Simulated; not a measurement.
Results of a calculation; reference values are marked as such.
Q: The table gives one normalised radial function P(r) = r R(r) of Ts in [Rn] 5f14 6d10 7s2 7p5 (r in bohr). Level of theory: non-relativistic Kohn-Sham, PBE, spin-polarised, spherical densities, point nucleus; open shells are filled with parallel spins first (spin-orbit coupling, left out, can overturn this in heavy ions); relativity is left out, which matters for an element this heavy (a radial shooting solver on a logarithmic mesh with Libxc functionals).

| r | P |
|---|---|
| 0.002478 | 0.0037 |
| 0.003386 | 0.0065 |
| 0.004662 | 0.0114 |
| 0.006421 | 0.0195 |
| 0.008842 | 0.0319 |
| 0.01208 | 0.0484 |
| 0.01664 | 0.0680 |
| 0.02291 | 0.0826 |
| 0.03155 | 0.0771 |
| 0.0431 | 0.0356 |
| 0.05936 | -0.0435 |
| 0.08174 | -0.1105 |
| 0.1126 | -0.0774 |
| 0.1538 | 0.0657 |
| 0.2118 | 0.1550 |
| 0.2916 | 0.0010 |
| 0.4016 | -0.2081 |
| 0.5487 | -0.0886 |
| 0.7556 | 0.2523 |
| 1.041 | 0.2767 |
| 1.433 | -0.1396 |
| 1.958 | -0.5599 |
| 2.696 | -0.6667 |
| 3.713 | -0.4761 |
| 5.113 | -0.2242 |
| 6.985 | -0.0711 |
| 9.619 | -0.0126 |

Which n and l does it have? It may be an empty orbital.

A: n = 7, l = 1: the number of nodes gives n - l - 1 = 5, the rise at small r (about r^(l+1)) gives l, and the extent must fit the shell. The curve is that of 7p down; the table hardly tells the two spins apart. 7p down: eigenvalue -6.122 eV, 5 radial nodes at r = 0.0504, 0.135, 0.292, 0.597, 1.31 bohr, <r> = 2.97 bohr, 90 % of the charge inside 4.37 bohr.

The run behind this took 0.33 s of wall time on one thread (processor not recorded).
